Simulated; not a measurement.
Isoelectronic series with 15 electrons, each ion in its NIST ground configuration. All-electron calculation, scalar-relativistic Kohn-Sham, r2SCAN, spin-unpolarised, spherical densities, finite nucleus; meta-GGA in the generalised Kohn-Sham scheme; Fermi nuclear charge, rms radius of each element as measured or else 0.836 A^(1/3) + 0.57 fm. Program: a radial shooting solver on a logarithmic mesh with Libxc functionals. Total energies (hartree) and orbital eigenvalues (eV):

| ion | configuration | E (hartree) | 3p | 3s | 2p |
|---|---|---|---|---|---|
| P | [Ne] 3s2 3p3 | -342.01826 | -5.6182 | -14.5006 | -126.9958 |
| V8+ | [Ne] 3s2 3p3 | -926.39848 | -189.3714 | -218.7877 | -682.1342 |
| Ga16+ | [Ne] 3s2 3p3 | -1812.34483 | -573.8144 | -626.4334 | -1684.948 |
| Ag32+ | [Ne] 3s2 3p3 | -4525.64902 | -1942.547 | -2063.772 | -5044.210 |
| Cs40+ | [Ne] 3s2 3p3 | -6381.0646 | -2934.539 | -3112.341 | -7420.315 |
| Eu48+ | [Ne] 3s2 3p3 | -8595.3759 | -4139.198 | -4399.872 | -10278.97 |
| Lu56+ | [Ne] 3s2 3p3 | -11195.9850 | -5563.929 | -5946.836 | -13637.57 |
| Au64+ | [Ne] 3s2 3p3 | -14218.9396 | -7217.603 | -7780.766 | -17516.67 |
| Fr72+ | [Ne] 3s2 3p3 | -17711.4311 | -9110.711 | -9938.742 | -21940.25 |
| Am80+ | [Ne] 3s2 3p3 | -21737.9458 | -11255.53 | -12472.32 | -26935.91 |
| Lr88+ | [Ne] 3s2 3p3 | -26389.5479 | -13666.32 | -15455.50 | -32535.20 |

Time and hardware: 11 timed runs behind this took 0.05 to 0.06 s of wall time each (median 0.05 s), on one thread (processor not recorded).
